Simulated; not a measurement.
The numbers below are computed, except where a source is named.
Np40+, 53 electrons, occupied as [Kr] 4d10 4f7.

Code: a radial shooting solver on a logarithmic mesh with Libxc functionals. Model: scalar-relativistic Kohn-Sham, PBEsol, spin-polarised, spherical densities, finite nucleus; open shells are filled with parallel spins first (spin-orbit coupling, left out, can overturn this in heavy ions); Fermi nuclear charge, rms radius 5.7436 fm.

Energy parts (hartree):
total: -27823.6477
kinetic: 32971.8652
electron-nucleus: -67461.2115
Hartree: 7077.1923
exchange-correlation: -411.4937

Orbitals (lengths in bohr, moments of r in powers of bohr):
orbital  occ.  eigenvalue (hartree)  <1/r>
1s down     1             -4430.443  124.9
1s up       1             -4430.442  124.9
2s up       1             -878.5548  29.47
2s down     1             -878.5359  29.47
2p up       3             -737.6788  24.49
2p down     3             -737.6618  24.49
3s up       1             -264.7949  10.89
3s down     1             -264.3943  10.90
3p up       3             -225.6803  9.496
3p down     3             -225.2558  9.509
3d up       5             -192.3893  8.797
3d down     5             -192.0583  8.810
4s up       1             -106.0865  4.948
4s down     1             -105.5255  4.935
4p up       3             -92.64245  4.399
4p down     3             -92.12317  4.386
4d up       5             -79.69636  4.044
4d down     5             -79.17960  4.030
4f up       7             -66.87646  3.766
4f down     0             -66.26865  3.756

The highest occupied level is 4f up at -1819.8 eV. The spin density at the nucleus is -145.8 e/bohr^3 (1s 0.3, 2s -36.7, 3s -292.8, 4s 183.4).

The calculation behind this took 0.19 s of wall time on one thread (processor not recorded).
